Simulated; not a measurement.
Reactions of CH6BClGe (`B[CH](Cl)[GeH3]`).

Computed with an electronic-structure code on PBE0-D4/def2-TZVP structures; ΔE is electronic, products minus reactants. CBS: MP2 limit from def2 TZ/QZ plus the TZ coupled-cluster correction, frozen cores. This one scheme is used for every species. DFT in def2-TZVPP. B3LYP here is the variant with VWN-RPA as its local correlation; programs differ in this. For As, Br, Ge outer-core shells are correlated without core-valence functions, which leaves a few kJ/mol of doubt a bond. Scalar relativity is left out up to krypton. Each species was taken in one conformer, which may not be the lowest.

| reaction | ωB97X-V (kJ/mol) | r2SCAN-D4 (kJ/mol) | B3LYP-D4 (kJ/mol) |
| --- | --- | --- | --- |
| `B[CH](Cl)[GeH3]` + `B1CBO1` → `[GeH3][CH]1BOB1` + `BCCl` | -10 | -6 | -7 |
| `B[CH](Cl)[GeH3]` + `O[SiH](Cl)Cl` → `Cl[SiH](Cl)[O][GeH3]` + `BCCl` | -49 | -39 | -47 |
| `B[CH](Cl)[GeH3]` + `N[SiH](F)Cl` → `F[SiH](Cl)[NH][GeH3]` + `BCCl` | -15 | -6 | -11 |
| `B[CH](Cl)[GeH3]` + `N=CBO` → `OB/C=[N]/[GeH3]` + `BCCl` | 12 | 16 | 10 |
| `B[CH](Cl)[GeH3]` + `[CH2]1[NH][AlH]1` → `[BH2][Al]1[CH2][NH]1` + `Cl[CH2][GeH3]` | 42 | 44 | 43 |
| `B[CH](Cl)[GeH3]` + `[AlH]1[SiH2][S]1` → `[BH2][Al]1[SiH2][S]1` + `Cl[CH2][GeH3]` | 37 | 38 | 38 |
| `B[CH](Cl)[GeH3]` + `N[SiH](O)F` → `O[SiH](F)[NH][GeH3]` + `BCCl` | -13 | -4 | -9 |
| `B[CH](Cl)[GeH3]` + HBr → `B[CH]([GeH3])Br` + HCl | -10 | -10 | -11 |
| `B[CH](Cl)[GeH3]` + `OC[AsH2]` → `B[AsH]CO` + `Cl[CH2][GeH3]` | -4 | 0 | 1 |
| `B[CH](Cl)[GeH3]` + `FC([SiH3])S` → `BSC(F)[SiH3]` + `Cl[CH2][GeH3]` | -73 | -73 | -73 |

Task: Give the CCSD(T)/CBS values in the same order. (Estimate.)

Result: Computed: -8, -39, -8, 18, 44, 38, -5, -15, -5, -72 kJ/mol.

Largest T1 diagnostic: 0.016, for `[BH2][Al]1[CH2][NH]1`.

Wall times of runs on species here (2 to 11 atoms): PBE0-D4/def2-TZVPP single point (24 runs), 0.2 to 13 s each on 2 to 4 threads; PBE0-D4/def2-TZVP vibrational analysis (20 runs), 1.5 s to 3.2 min each on 2 to 4 threads, plus one NVIDIA H100 GPU for one of the runs. They ran on various AMD EPYC, Arm Neoverse and Intel Xeon processors (where recorded). Some hosts and some GPUs were shared, and the program was a development build.
